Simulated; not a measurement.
**Nudged elastic band run: CH7ClGe**

Input file:

```yaml
crystal:
  periodic: [false, false, false]
  atoms:
    - { symbol: Ge, position_ang: [-0.108307, 0.291531, -0.157664] }
    - { symbol: H, position_ang: [-0.312211, 0.135777, 1.360158] }
    - { symbol: H, position_ang: [1.393587, 0.449244, -0.435224] }
    - { symbol: C, position_ang: [-1.092824, 1.862143, -0.80306] }
    - { symbol: H, position_ang: [-2.159659, 1.755989, -0.600931] }
    - { symbol: H, position_ang: [-0.737496, 2.767275, -0.308408] }
    - { symbol: H, position_ang: [-0.957548, 1.983083, -1.878874] }
    - { symbol: H, position_ang: [-0.615664, -0.980271, -0.852039] }
    - { symbol: Cl, position_ang: [1.776461, -2.853952, 1.696818] }
    - { symbol: H, position_ang: [1.18306, -2.186419, 2.602626] }
basis:
  gaussian: { orbitals: def2-SVP }
hamiltonian:
  xc: hf
neb:
  order_check: false
  images: 9
  f_tol: 0.05
  max_iterations: 60
  initial_path: linear
  final_atoms:
    - { symbol: Ge, position_ang: [0.51492831, 0.05643927, -0.92711688] }
    - { symbol: H, position_ang: [-1.32689388, -1.47630615, 2.98523456] }
    - { symbol: H, position_ang: [1.45410762, 0.34926124, -2.09752069] }
    - { symbol: C, position_ang: [-0.61838703, 1.57529685, -0.47976771] }
    - { symbol: H, position_ang: [-1.225373, 1.34716046, 0.39638829] }
    - { symbol: H, position_ang: [-0.00603389, 2.45047247, -0.26217105] }
    - { symbol: H, position_ang: [-1.28105533, 1.80915649, -1.31501777] }
    - { symbol: H, position_ang: [-0.2837446, -1.22220836, -1.18045338] }
    - { symbol: Cl, position_ang: [1.79435299, -0.34928546, 0.79722638] }
    - { symbol: H, position_ang: [-0.6525022, -1.31558682, 2.70660023] }
```

Launched with:

```bash
$ dft run input.yaml --threads 2 --pin off --max-ram 3072MiB --backend cpu --events-out ev --progress --plain --runs-dir out
```

Output, in part (warnings, iteration lines, the closing report on the highest movable image, with atoms numbered from 0):

```
NEB end point (image 0): max|allowed force component| = 8.109e-3 eV/Å (the criterion of neb.relax_end_points is 1.000e-2)
NEB end point (image 10): max|allowed force component| = 9.605e-3 eV/Å (the criterion of neb.relax_end_points is 1.000e-2)
NEB iter   1: max|band force component| = 4.613e0 eV/Å  barrier→ = 6.6089 eV  barrier← = 7.1000 eV  Δτ_max = 0.2000 Å  (373 SCF iters)
NEB iter   2: max|band force component| = 3.612e0 eV/Å  barrier→ = 4.6422 eV  barrier← = 5.1333 eV  Δτ_max = 0.2000 Å  (285 SCF iters)
NEB iter   3: max|band force component| = 5.356e0 eV/Å  barrier→ = 3.7585 eV  barrier← = 4.2496 eV  Δτ_max = 0.1025 Å  (274 SCF iters)
NEB iter   4: max|band force component| = 1.693e0 eV/Å  barrier→ = 3.2367 eV  barrier← = 3.7278 eV  Δτ_max = 0.2000 Å  (284 SCF iters)
NEB iter   5: max|band force component| = 2.692e0 eV/Å  barrier→ = 2.7785 eV  barrier← = 3.2696 eV  Δτ_max = 0.1041 Å  (273 SCF iters)
NEB iter   6: max|band force component| = 7.583e-1 eV/Å  barrier→ = 2.4668 eV  barrier← = 2.9579 eV  Δτ_max = 0.2000 Å  (273 SCF iters)
NEB iter   7: max|band force component| = 7.981e-1 eV/Å  barrier→ = 2.1251 eV  barrier← = 2.6162 eV  Δτ_max = 0.1009 Å  (273 SCF iters)
NEB iter   8: max|band force component| = 6.843e-1 eV/Å  barrier→ = 1.9997 eV  barrier← = 2.4908 eV  Δτ_max = 0.2000 Å  (267 SCF iters)
NEB iter   9: max|band force component| = 2.151e0 eV/Å  barrier→ = 2.0178 eV  barrier← = 2.5089 eV  Δτ_max = 0.1008 Å  (277 SCF iters)
NEB iter  10: max|band force component| = 1.453e0 eV/Å  barrier→ = 1.9926 eV  barrier← = 2.4837 eV  Δτ_max = 0.1019 Å  (282 SCF iters)
NEB iter  11: max|band force component| = 9.824e-1 eV/Å  barrier→ = 1.9575 eV  barrier← = 2.4486 eV  CI = image 5  Δτ_max = 0.1998 Å  (281 SCF iters)
NEB iter  12: max|band force component| = 3.400e0 eV/Å  barrier→ = 2.3054 eV  barrier← = 2.7965 eV  CI = image 5  Δτ_max = 0.1035 Å  (267 SCF iters)
NEB iter  13: max|band force component| = 9.301e-1 eV/Å  barrier→ = 2.3881 eV  barrier← = 2.8792 eV  CI = image 5  Δτ_max = 0.2000 Å  (276 SCF iters)
NEB iter  14: max|band force component| = 6.483e-1 eV/Å  barrier→ = 2.3698 eV  barrier← = 2.8609 eV  CI = image 5  Δτ_max = 0.1101 Å  (285 SCF iters)
NEB iter  15: max|band force component| = 5.013e-1 eV/Å  barrier→ = 2.3536 eV  barrier← = 2.8447 eV  CI = image 5  Δτ_max = 0.1347 Å  (283 SCF iters)
NEB iter  16: max|band force component| = 3.048e-1 eV/Å  barrier→ = 2.3470 eV  barrier← = 2.8381 eV  CI = image 5  Δτ_max = 0.1569 Å  (280 SCF iters)
NEB iter  17: max|band force component| = 7.374e-1 eV/Å  barrier→ = 2.3422 eV  barrier← = 2.8333 eV  CI = image 5  Δτ_max = 0.0775 Å  (286 SCF iters)
NEB iter  18: max|band force component| = 1.867e0 eV/Å  barrier→ = 2.3365 eV  barrier← = 2.8276 eV  CI = image 5  Δτ_max = 0.0383 Å  (275 SCF iters)
NEB iter  19: max|band force component| = 7.698e-1 eV/Å  barrier→ = 2.3332 eV  barrier← = 2.8243 eV  CI = image 5  Δτ_max = 0.0776 Å  (280 SCF iters)
NEB iter  20: max|band force component| = 3.514e-1 eV/Å  barrier→ = 2.3302 eV  barrier← = 2.8213 eV  CI = image 5  Δτ_max = 0.1524 Å  (274 SCF iters)
NEB iter  21: max|band force component| = 2.189e-1 eV/Å  barrier→ = 2.3267 eV  barrier← = 2.8178 eV  CI = image 5  Δτ_max = 0.0992 Å  (264 SCF iters)
NEB iter  22: max|band force component| = 1.535e-1 eV/Å  barrier→ = 2.3254 eV  barrier← = 2.8165 eV  CI = image 5  Δτ_max = 0.1035 Å  (272 SCF iters)
NEB iter  23: max|band force component| = 2.314e-1 eV/Å  barrier→ = 2.3247 eV  barrier← = 2.8158 eV  CI = image 5  Δτ_max = 0.0523 Å  (275 SCF iters)
NEB iter  24: max|band force component| = 9.385e-2 eV/Å  barrier→ = 2.3245 eV  barrier← = 2.8156 eV  CI = image 5  Δτ_max = 0.0805 Å  (260 SCF iters)
NEB iter  25: max|band force component| = 4.203e-2 eV/Å  barrier→ = 2.3244 eV  barrier← = 2.8155 eV  CI = image 5  Δτ_max = 0.0000 Å  (525 SCF iters)
Total energy: -70104.22861687 eV, -2576.2828833173 hartree
Atom 0 at     0.156020    -0.158856    -0.216396 Å, force    -0.014125     0.001798    -0.003334 eV/Å
Atom 1 at    -0.380698     0.185300     1.515481 Å, force     0.002136     0.002552     0.003387 eV/Å
Atom 2 at     1.651873    -0.032060    -0.396189 Å, force     0.004685    -0.002061     0.003266 eV/Å
Atom 3 at    -0.714185     1.554486    -0.610779 Å, force     0.011321     0.006853     0.001669 eV/Å
Atom 4 at    -1.777615     1.530537    -0.370476 Å, force    -0.000680    -0.003940     0.000697 eV/Å
Atom 5 at    -0.244701     2.374730    -0.066269 Å, force    -0.003261    -0.002567     0.000084 eV/Å
Atom 6 at    -0.609162     1.752340    -1.681258 Å, force    -0.002801    -0.004109    -0.001034 eV/Å
Atom 7 at    -0.631593    -1.298170    -0.822820 Å, force     0.000447     0.000812    -0.005729 eV/Å
Atom 8 at     0.922273    -2.138346     1.575447 Å, force     0.000029     0.004210     0.000882 eV/Å
Atom 9 at    -0.002813    -0.545562     1.696663 Å, force     0.002250    -0.003550     0.000112 eV/Å
Dipole moment:    -0.459680     1.057260    -0.689822 e Å
```

It converged. Neighbouring images differ by up to 1.7 eV, so the band resolves the path poorly. Another band between the same ends (9 images) ends at a top of the same energy, where a vibrational analysis finds 1 clearly imaginary mode. The orbitals stay closed-shell, which can raise the energy where a bond breaks towards radicals; this wasn't checked here.

Final band (atoms are numbered from 1 in the order of the input):

```tsv
image	path coordinate (Å)	energy (kJ/mol)	Ge1–H2 (Å)	Cl9–H10 (Å)	Ge1–Cl9 (Å)
0	0.00	0.0	1.54	1.27	4.11
1	0.59	0.8	1.54	1.27	4.05
2	1.18	6.8	1.54	1.27	3.76
3	1.77	30.9	1.54	1.28	3.38
4	2.36	105.9	1.60	1.35	2.97
5	2.96	224.3	1.85	1.85	2.78
6	4.16	63.5	2.62	2.23	2.27
7	5.36	-28.5	3.58	2.59	2.19
8	6.56	-46.6	4.53	3.08	2.19
9	7.77	-47.4	4.69	3.24	2.19
10	8.97	-47.4	4.59	3.25	2.19
```

The run took 5 min on 2 threads of Arm Neoverse V1, with other jobs on the host, peak memory 0.21 GiB.
